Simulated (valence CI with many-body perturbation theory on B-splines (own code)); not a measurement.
# Forbidden lines of Th VIII

Level of theory: valence CI with perturbative core correlation (CI+MBPT): five valence electrons over a frozen Dirac-Fock core [Xe] 4f14 5d10, a basis of 9 s, 9 p, 8 d, 6 f, 3 g, 1 h functions for each j, with the one-electron correlation potential Σ1, the two-electron term Σ2, the three-electron term Σ3, Breit, model QED; selected CI, second order for the rest, scaled by the run's own slope (own B-spline code, finite nucleus).

No measured levels were compared; by estimate levels hold to about 250 cm⁻¹ or 0.2 % of their energy and the worst to 1 %, as in measured heavy ions of charge 2 to 7; those with d or f electrons hold less well. Core correlation moves these levels by up to 13000 cm⁻¹, and in measured spectra 5 to 20 % of such shifts remained as error; rates that hang on mixing are uncertain with them. Among the levels kept, up to 530 cm⁻¹ of a level comes from second order outside the variational space, and about a tenth of that is noise between levels of different J, which matters for small intervals.

Lines 1 to 50 of 120 in falling wavelength, among levels below 294660 cm⁻¹, chosen from the decays that carry over 1 % of a level's rate. Wavelengths and rates use the calculated energies, so an error of 400 cm⁻¹ moves a line at 10200 Å by 4.1 % and its rate by three times that or more. Electric multipoles are in the length gauge, E1 and E2 with the static RPA response of the core. Weak lines are less certain than strong ones. Lines between different terms over intervals too small for the method are left out, as are lines whose strength nearly cancels.

Levels are named by their leading jj configuration (3d3/2^4 stands for four electrons in 3d with j = 3/2), which in mixed levels can hold well under half, so a name can repeat and another be missing. Letters in brackets count levels of one name in rising energy.

| λ vac (Å) | Upper | Lower | Type | A (s⁻¹) | Branch % |
| --- | --- | --- | --- | --- | --- |
| 10200 | (5f7/2 6s^2 6p1/2 6p3/2) J=11/2 | (5f7/2 6s^2 6p1/2 6p3/2) J=9/2 [a] | M1 | 1.63e+01 | 6.4 |
| 2552 | (5f5/2 6s^2 6p1/2^2) J=5/2 | (6s^2 6p1/2 6p3/2^2) J=5/2 | M1 | 1.30e+01 | 1.0 |
| 1587 | (5f7/2 6s^2 6p1/2 6p3/2) J=9/2 [a] | (5f7/2 6s^2 6p1/2^2) J=7/2 | M1 | 1.95e+03 | 84.7 |
| 1576 | (5f7/2 6s^2 6p1/2 6p3/2) J=7/2 [a] | (5f7/2 6s^2 6p1/2^2) J=7/2 | M1 | 2.67e+03 | 19.0 |
| 1565 | (5f5/2 6s^2 6p1/2 6p3/2) J=7/2 [a] | (5f5/2 6s^2 6p1/2^2) J=5/2 | M1 | 1.71e+03 | 79.1 |
| 1565 | (5f5/2 6s^2 6p1/2 6p3/2) J=7/2 [a] | (5f5/2 6s^2 6p1/2^2) J=5/2 | E2 | 6.24e+01 | 2.9 |
| 1564 | (5f7/2 6s^2 6p3/2^2) J=9/2 | (5f7/2 6s^2 6p1/2 6p3/2) J=9/2 [c] | M1 | 2.59e+02 | 2.7 |
| 1546 | (5f5/2 6s^2 6p3/2^2) J=5/2 [a] | (5f5/2 6s^2 6p1/2 6p3/2) J=3/2 [b] | M1 | 9.20e+02 | 2.2 |
| 1531 | (5f5/2 6s^2 6p1/2 6p3/2) J=5/2 [a] | (5f5/2 6s^2 6p1/2^2) J=5/2 | M1 | 3.68e+03 | 31.0 |
| 1530 | (5f5/2 6s^2 6p3/2^2) J=3/2 | (5f5/2 6s^2 6p1/2 6p3/2) J=1/2 | M1 | 1.14e+03 | 1.6 |
| 1525 | (5f7/2 6s^2 6p1/2 6p3/2) J=9/2 [b] | (5f7/2 6s^2 6p1/2^2) J=7/2 | M1 | 1.80e+03 | 92.9 |
| 1525 | (5f7/2 6s^2 6p1/2 6p3/2) J=9/2 [b] | (5f7/2 6s^2 6p1/2^2) J=7/2 | E2 | 4.91e+01 | 2.5 |
| 1503 | (5f7/2 6s^2 6p3/2^2) J=11/2 | (5f7/2 6s^2 6p1/2 6p3/2) J=9/2 [c] | M1 | 1.25e+03 | 14.6 |
| 1489 | (5f7/2 6s^2 6p1/2 6p3/2) J=5/2 [a] | (5f7/2 6s^2 6p1/2^2) J=7/2 | M1 | 2.18e+03 | 35.9 |
| 1489 | (5f7/2 6s^2 6p1/2 6p3/2) J=5/2 [a] | (5f7/2 6s^2 6p1/2^2) J=7/2 | E2 | 6.33e+01 | 1.0 |
| 1480 | (6s^2 6p1/2 6p3/2^2) J=3/2 | (6s^2 6p1/2^2 6p3/2) J=3/2 | M1 | 6.31e+03 | 98.4 |
| 1480 | (6s^2 6p1/2 6p3/2^2) J=3/2 | (6s^2 6p1/2^2 6p3/2) J=3/2 | E2 | 1.02e+02 | 1.6 |
| 1460 | (6s^2 6p3/2^3) J=3/2 | (6s^2 6p1/2 6p3/2^2) J=1/2 | M1 | 1.56e+03 | 9.0 |
| 1446 | (5f5/2 6s^2 6p3/2^2) J=5/2 [a] | (5f5/2 6s^2 6p1/2 6p3/2) J=5/2 [b] | M1 | 9.75e+02 | 2.3 |
| 1440 | (5f7/2 6s^2 6p3/2^2) J=9/2 | (5f7/2 6s^2 6p1/2 6p3/2) J=11/2 | M1 | 8.74e+02 | 9.1 |
| 1440 | (5f7/2 6s^2 6p3/2^2) J=9/2 | (5f7/2 6s^2 6p1/2 6p3/2) J=11/2 | E2 | 2.27e+02 | 2.4 |
| 1428 | (5f5/2 6s^2 6p1/2 6p3/2) J=3/2 [a] | (5f5/2 6s^2 6p1/2^2) J=5/2 | M1 | 4.02e+03 | 55.9 |
| 1427 | (5f7/2 6s^2 6p3/2^2) J=9/2 | (5f7/2 6s^2 6p1/2 6p3/2) J=7/2 [b] | M1 | 2.19e+03 | 22.9 |
| 1427 | (5f7/2 6s^2 6p3/2^2) J=9/2 | (5f7/2 6s^2 6p1/2 6p3/2) J=7/2 [b] | E2 | 1.39e+02 | 1.5 |
| 1401 | (5f7/2 6s^2 6p1/2 6p3/2) J=9/2 [a] | (5f5/2 6s^2 6p1/2^2) J=5/2 | E2 | 9.05e+01 | 3.9 |
| 1399 | (5f5/2 6s^2 6p3/2^2) J=3/2 | (5f5/2 6s^2 6p1/2 6p3/2) J=5/2 [b] | M1 | 1.48e+03 | 2.0 |
| 1393 | (5f7/2 6s^2 6p1/2 6p3/2) J=7/2 [a] | (5f5/2 6s^2 6p1/2^2) J=5/2 | M1 | 5.33e+02 | 3.8 |
| 1388 | (5f7/2 6s^2 6p3/2^2) J=11/2 | (5f7/2 6s^2 6p1/2 6p3/2) J=11/2 | M1 | 2.88e+03 | 33.6 |
| 1388 | (5f7/2 6s^2 6p3/2^2) J=11/2 | (5f7/2 6s^2 6p1/2 6p3/2) J=11/2 | E2 | 2.49e+02 | 2.9 |
| 1385 | (5f7/2 6s^2 6p1/2 6p3/2) J=7/2 [b] | (5f7/2 6s^2 6p1/2^2) J=7/2 | M1 | 6.70e+02 | 9.8 |
| 1385 | (5f7/2 6s^2 6p1/2 6p3/2) J=7/2 [b] | (5f7/2 6s^2 6p1/2^2) J=7/2 | E2 | 2.17e+02 | 3.2 |
| 1373 | (5f7/2 6s^2 6p1/2 6p3/2) J=11/2 | (5f7/2 6s^2 6p1/2^2) J=7/2 | E2 | 2.37e+02 | 93.6 |
| 1353 | (5f7/2 6s^2 6p1/2 6p3/2) J=9/2 [b] | (5f5/2 6s^2 6p1/2^2) J=5/2 | E2 | 7.94e+01 | 4.1 |
| 1341 | (5f5/2 6s^2 6p3/2^2) J=3/2 | (5f7/2 6s^2 6p1/2 6p3/2) J=5/2 [a] | M1 | 1.25e+03 | 1.7 |
| 1331 | (5f7/2 6s^2 6p3/2^2) J=9/2 | (5f7/2 6s^2 6p1/2 6p3/2) J=5/2 [a] | E2 | 2.01e+02 | 2.1 |
| 1317 | (6s^2 6p1/2 6p3/2^2) J=5/2 | (6s^2 6p1/2^2 6p3/2) J=3/2 | M1 | 1.12e+03 | 72.4 |
| 1317 | (6s^2 6p1/2 6p3/2^2) J=5/2 | (6s^2 6p1/2^2 6p3/2) J=3/2 | E2 | 4.27e+02 | 27.5 |
| 1304 | (5f7/2 6s^2 6p3/2^2) J=9/2 | (5f7/2 6s^2 6p1/2 6p3/2) J=9/2 [b] | M1 | 2.62e+03 | 27.4 |
| 1297 | (5f5/2 6s^2 6p3/2^2) J=7/2 | (5f7/2 6s^2 6p1/2 6p3/2) J=7/2 [a] | M1 | 3.38e+03 | 5.3 |
| 1289 | (5f5/2 6s^2 6p3/2^2) J=7/2 | (5f7/2 6s^2 6p1/2 6p3/2) J=9/2 [a] | M1 | 7.03e+02 | 1.1 |
| 1286 | (5f5/2 6s^2 6p3/2^2) J=5/2 [a] | (5f5/2 6s^2 6p1/2 6p3/2) J=3/2 [a] | M1 | 4.80e+02 | 1.1 |
| 1285 | (5f5/2 6s^2 6p1/2 6p3/2) J=7/2 [b] | (5f7/2 6s^2 6p1/2^2) J=7/2 | M1 | 5.86e+02 | 2.0 |
| 1277 | (5f7/2 6s^2 6p1/2 6p3/2) J=9/2 [c] | (5f7/2 6s^2 6p1/2^2) J=7/2 | E2 | 2.36e+02 | 4.8 |
| 1277 | (5f7/2 6s^2 6p1/2 6p3/2) J=9/2 [c] | (5f7/2 6s^2 6p1/2^2) J=7/2 | M1 | 2.09e+02 | 4.3 |
| 1273 | (5f5/2 6s^2 6p1/2 6p3/2) J=5/2 [b] | (5f5/2 6s^2 6p1/2^2) J=5/2 | E2 | 3.27e+02 | 1.2 |
| 1269 | (5f7/2 6s^2 6p3/2^2) J=9/2 | (5f7/2 6s^2 6p1/2 6p3/2) J=7/2 [a] | M1 | 1.44e+03 | 15.0 |
| 1262 | (5f7/2 6s^2 6p3/2^2) J=9/2 | (5f7/2 6s^2 6p1/2 6p3/2) J=9/2 [a] | E2 | 1.69e+02 | 1.8 |
| 1262 | (5f7/2 6s^2 6p3/2^2) J=9/2 | (5f7/2 6s^2 6p1/2 6p3/2) J=9/2 [a] | M1 | 1.28e+02 | 1.3 |
| 1261 | (5f7/2 6s^2 6p3/2^2) J=11/2 | (5f7/2 6s^2 6p1/2 6p3/2) J=9/2 [b] | M1 | 7.93e+02 | 9.2 |
| 1261 | (5f7/2 6s^2 6p3/2^2) J=11/2 | (5f7/2 6s^2 6p1/2 6p3/2) J=9/2 [b] | E2 | 2.63e+02 | 3.1 |

The run behind this needed 13 min of wall time on one thread of Intel Xeon at 2.3 GHz. The host was shared with other jobs.
